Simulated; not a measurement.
The americium ion Am4+, 91 electrons, occupied as [Rn] 5f5. Calculated with a radial shooting solver on a logarithmic mesh with Libxc functionals: non-relativistic Kohn-Sham, revPBE, spin-unpolarised, spherical densities, point nucleus; relativity is left out, which matters for an element this heavy.

Local quantities along the radius. ELF = 1/(1 + alpha^2) is the electron localisation function; alpha = (tau - tau_W)/tau_unif compares the Pauli kinetic energy density with that of the uniform gas; 4 pi r^2 rho is in e/bohr; r v_xc is r times the local exchange-correlation potential (hartree bohr); s = |grad rho|/(2 (3 pi^2)^(1/3) rho^(4/3)) is the reduced gradient.

r (bohr)    ELF    alpha  4 pi r^2 rho   r v_xc       s
0.001159  0.999  0.02724         8.390  -0.1270  0.3875
0.001583  0.999  0.03037         14.45  -0.1572  0.3979
0.002163  0.999  0.03524         24.15  -0.1958  0.4123
0.002955  0.998  0.04320         38.80  -0.2437  0.4327
0.004037  0.997  0.05708         59.02  -0.3010  0.4615
0.005515  0.993  0.08346         83.44  -0.3656  0.5021
0.007534  0.981   0.1393         107.1  -0.4320  0.5581
0.01029   0.931   0.2722         121.8  -0.4903  0.6278
0.01406   0.732   0.6043         121.8  -0.5293  0.6797
0.01921   0.406    1.211         115.0  -0.5500  0.6015
0.02624   0.363    1.326         123.8  -0.6138  0.3577
0.03585   0.604   0.8096         156.5  -0.7768  0.2676
0.04898   0.700   0.6552         177.9  -0.9071  0.3642
0.06692   0.484    1.033         160.8  -0.9384  0.4196
0.09142   0.425    1.164         156.6   -1.022  0.2498
0.1249    0.662   0.7140         173.9   -1.232  0.2820
0.1706    0.476    1.048         135.9   -1.217  0.4235
0.2331    0.413    1.192         118.8   -1.288  0.1815
0.3184    0.723   0.6191         125.9   -1.534  0.3104
0.4385    0.403    1.218         64.19   -1.295  0.5927
0.5991    0.436    1.137         42.50   -1.291  0.2409
0.8185    0.669   0.7036         35.65   -1.409  0.4526
1.118     0.333    1.414         17.21   -1.171  0.5971
1.528     0.547   0.9095         10.17   -1.176  0.5519
2.087     0.675   0.6945         4.259  -0.9802   1.129
2.851     0.267    1.655        0.6655  -0.5631   2.955
3.895     0.009    10.43       0.03081  -0.4202   10.85
5.321     0.000    209.6     0.0002709  -0.1071   67.73

On this mesh the ELF has minima near r = 0.023, 0.079, 0.20, 0.51, 1.1 bohr, which separate the shells, and maxima near 0.049 (0.70), 0.12 (0.66), 0.32 (0.72), 0.70 (0.67), 1.8 (0.68).

The run behind this took 0.21 s (wall time) on one thread (processor not recorded).
